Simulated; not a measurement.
Species: Np II. Configuration: [Rn] 5f4 6d1 7s1. Calculated with a radial shooting solver on a logarithmic mesh with Libxc functionals: scalar-relativistic Kohn-Sham, XLYP, spin-polarised, spherical densities, point nucleus; open shells are filled with parallel spins first (spin-orbit coupling, left out, can overturn this in heavy ions).

Local quantities along the radius. ELF = 1/(1 + alpha^2) is the electron localisation function; alpha = (tau - tau_W)/tau_unif compares the Pauli kinetic energy density with that of the uniform gas (summed over spins); s = |grad rho|/(2 (3 pi^2)^(1/3) rho^(4/3)) is the reduced gradient; r v_xc is r times the local exchange-correlation potential of spin up (hartree bohr). tau is taken from the large components.

r (bohr)	ELF	alpha	s	r v_xc
0.000862	1.000	0.01923	1.023	-0.1624
0.001012	1.000	0.02065	0.9424	-0.1740
0.001187	1.000	0.02238	0.8742	-0.1875
0.001393	0.999	0.02453	0.8168	-0.2028
0.001635	0.999	0.02721	0.7693	-0.2202
0.001918	0.999	0.03061	0.7308	-0.2396
0.002233	0.999	0.03477	0.7018	-0.2600
0.002621	0.998	0.04047	0.6790	-0.2834
0.003076	0.998	0.04812	0.6637	-0.3085
0.003609	0.997	0.05862	0.6555	-0.3352
0.004235	0.995	0.07339	0.6546	-0.3628
0.00497	0.991	0.09474	0.6606	-0.3908
0.005786	0.985	0.1246	0.6727	-0.4170
0.00679	0.971	0.1722	0.6914	-0.4432
0.007968	0.943	0.2469	0.7143	-0.4671
0.009351	0.882	0.3654	0.7368	-0.4876
0.01097	0.767	0.5504	0.7494	-0.5045
0.01288	0.599	0.8185	0.7356	-0.5182
0.01499	0.442	1.123	0.6792	-0.5301
0.01759	0.347	1.371	0.5667	-0.5457
0.02065	0.345	1.378	0.4284	-0.5757
0.02423	0.431	1.148	0.3215	-0.6337
0.02843	0.572	0.8649	0.2812	-0.7132
0.0331	0.688	0.6738	0.2984	-0.7880
0.03884	0.743	0.5876	0.3524	-0.8507
0.04558	0.719	0.6251	0.4200	-0.8891
0.05349	0.602	0.8138	0.4707	-0.9026
0.06277	0.432	1.147	0.4537	-0.9014
0.07366	0.350	1.363	0.3404	-0.9160
0.08575	0.418	1.180	0.2267	-0.9941
0.1006	0.586	0.8406	0.2084	-1.122
0.1181	0.697	0.6593	0.2820	-1.216
0.1386	0.673	0.6978	0.3912	-1.238
0.1626	0.488	1.025	0.4595	-1.195
0.1908	0.314	1.479	0.3607	-1.147
0.2222	0.374	1.295	0.1861	-1.224
0.2607	0.596	0.8237	0.1675	-1.404
0.306	0.713	0.6346	0.2780	-1.500
0.3591	0.672	0.6992	0.4275	-1.468
0.4214	0.479	1.043	0.5453	-1.346
0.4905	0.316	1.472	0.4960	-1.235
0.5756	0.391	1.248	0.3297	-1.249
0.6755	0.598	0.8195	0.3225	-1.351
0.7927	0.637	0.7542	0.4321	-1.369
0.9303	0.521	0.9597	0.5384	-1.316
1.092	0.401	1.223	0.5593	-1.253
1.271	0.410	1.199	0.5196	-1.225
1.491	0.517	0.9657	0.5371	-1.210
1.75	0.578	0.8549	0.6556	-1.161
2.054	0.517	0.9657	0.8411	-1.073
2.41	0.378	1.282	1.044	-0.9705
2.828	0.280	1.603	1.201	-0.8809
3.293	0.280	1.605	1.315	-0.8158
3.864	0.338	1.399	1.552	-0.7333
4.535	0.365	1.320	2.087	-0.6192
5.321	0.292	1.559	3.102	-0.4978
6.245	0.147	2.404	4.973	-0.4154
7.328	0.041	4.865	8.755	-0.4193
8.531	0.006	12.61	16.95	-0.2647
10.01	0.000	47.26	37.84	-0.1409

On this mesh the ELF has minima near r = 0.021, 0.074, 0.19, 0.49, 1.1, 3.3 bohr, which separate the shells, and maxima near 0.039 (0.74), 0.12 (0.70), 0.31 (0.71), 0.79 (0.64), 1.8 (0.58), 4.5 (0.36).

The calculation behind this needed 0.42 s (wall time) on one thread of Intel Xeon Platinum 8375C. The host was shared with other jobs.
